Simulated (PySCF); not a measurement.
# ²⁹Si chemical shifts

PySCF calculation with structure optimised with GFN2-xTB and σ from GIAO-PBE0/pcSseg-1; gas phase, a single conformation, relativity neglected, averaged over atoms made equivalent by symmetry, fast rotation or ring inversion.

Shieldings were converted by a linear fit to measured shifts: ²⁹Si: δ = 279.94 − 0.822σ (rms 8.9 ppm, 72 shifts, 25.8 ppm with the 6 outliers that the fit left out vs TMS, solution or neat liquid). A few per cent of atoms miss by over 2 rms, more outside the fitted compound classes.

(1) Give the ²⁹Si shifts of `[SiH3]C[C@@H]([SiH3])C[SiH2][SiH3]`, `C[SiH2]C[SiH2][Si@H](C)[SiH3]`, `CC(C)OC(=O)[SiH2]CF`, `CO[Si@@H](Cl)[SiH2]C(Cl)Cl`, `CS[SiH2]OCC[SiH3]`.

(2) Match the shifts 19.1, -7.9, -21.6, -57.0 ppm to `C=CC[Si](F)(OC)OC`, `CC(C)(C)OC(=O)[SiH2]F`, `CO[Si@@H](P)CCl`, `C[Si@](F)(Cl)C1CC1`.

Answers

(1) 
```json
{"compound": "[SiH3:1][CH2:2][C@@H:3]([SiH3:4])[CH2:5][SiH2:6][SiH3:7]", "environment": "Si4: silicon bonded to C, 3 H", "δ (ppm)": "-56.7"}
{"compound": "[SiH3:1][CH2:2][C@@H:3]([SiH3:4])[CH2:5][SiH2:6][SiH3:7]", "environment": "Si6: silicon bonded to C, Si, 2 H", "δ (ppm)": "-70.6"}
{"compound": "[SiH3:1][CH2:2][C@@H:3]([SiH3:4])[CH2:5][SiH2:6][SiH3:7]", "environment": "Si1: silicon bonded to C, 3 H", "δ (ppm)": "-76.0"}
{"compound": "[SiH3:1][CH2:2][C@@H:3]([SiH3:4])[CH2:5][SiH2:6][SiH3:7]", "environment": "Si7: silicon bonded to Si, 3 H", "δ (ppm)": "-108.0"}
{"compound": "[CH3:1][SiH2:2][CH2:3][SiH2:4][Si@H:5]([CH3:6])[SiH3:7]", "environment": "Si2: silicon bonded to 2 C, 2 H", "δ (ppm)": "-39.7"}
{"compound": "[CH3:1][SiH2:2][CH2:3][SiH2:4][Si@H:5]([CH3:6])[SiH3:7]", "environment": "Si4: silicon bonded to C, Si, 2 H", "δ (ppm)": "-68.2"}
{"compound": "[CH3:1][SiH2:2][CH2:3][SiH2:4][Si@H:5]([CH3:6])[SiH3:7]", "environment": "Si5: silicon bonded to C, 2 Si, H", "δ (ppm)": "-80.2"}
{"compound": "[CH3:1][SiH2:2][CH2:3][SiH2:4][Si@H:5]([CH3:6])[SiH3:7]", "environment": "Si7: silicon bonded to Si, 3 H", "δ (ppm)": "-101.7"}
{"compound": "CC(C)OC(=O)[SiH2]CF", "environment": "silicon bonded to 2 C, 2 H", "δ (ppm)": "-61.0"}
{"compound": "[CH3:1][O:2][Si@@H:3]([Cl:4])[SiH2:5][CH:6]([Cl:7])[Cl:8]", "environment": "Si3: silicon bonded to Cl, O, Si, H", "δ (ppm)": "-9.0"}
{"compound": "[CH3:1][O:2][Si@@H:3]([Cl:4])[SiH2:5][CH:6]([Cl:7])[Cl:8]", "environment": "Si5: silicon bonded to C, Si, 2 H", "δ (ppm)": "-46.1"}
{"compound": "[CH3:1][S:2][SiH2:3][O:4][CH2:5][CH2:6][SiH3:7]", "environment": "Si3: silicon bonded to O, S, 2 H", "δ (ppm)": "-15.2"}
{"compound": "[CH3:1][S:2][SiH2:3][O:4][CH2:5][CH2:6][SiH3:7]", "environment": "Si7: silicon bonded to C, 3 H", "δ (ppm)": "-67.9"}
```

(2) 19.1: C[Si@](F)(Cl)C1CC1 (silicon bonded to 2 C, Cl, F); -7.9: CO[Si@@H](P)CCl (silicon bonded to C, O, P, H); -21.6: CC(C)(C)OC(=O)[SiH2]F (silicon bonded to C, F, 2 H); -57.0: C=CC[Si](F)(OC)OC (silicon bonded to C, F, 2 O).

Time and hardware: 9 timed runs behind this (PBE0/pcSseg-1 NMR shielding; inputs of 14 to 23 atoms) took 31 s to 2.1 min of wall time each (median 60 s), on one thread of various Arm Neoverse and Intel Xeon processors. The hosts were shared with other jobs, which can slow a run.
